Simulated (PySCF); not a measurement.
B(Cl)2(Et) (C2H5BCl2), SMILES ClB(CC)Cl.

The structure is a stationary point at B3LYP-D3(BJ)/def2-SVP. The values are those of a single conformer.

Two levels are set side by side: TDA-PBE/def2-SVPD (PySCF) and TDA-B3LYP/def2-SVPD (PySCF). Vertical, same geometry. The lowest singlet is HOMO→LUMO 89 % with PBE and HOMO→LUMO 99 % with the other functional; states are paired by order. Differences are taken from unrounded values.

```csv
quantity,TDA-B3LYP,TDA-PBE,TDA-PBE minus TDA-B3LYP
lowest singlet excitation (eV),5.88,5.37,-0.51
lowest triplet excitation (TDA) (eV),5.54,5.08,-0.46
first bright state (f over 0.05) (eV),6.98,6.41,-0.58
its oscillator strength,0.13,0.08,-0.05
```

A lower first singlet is the usual sign of a functional without exact exchange. Differences between two approximate levels are no errors against the true value.

Rough cost on one machine, each run with all the roots and properties that it gave: TDA-B3LYP against TDA-PBE within a factor of 2.
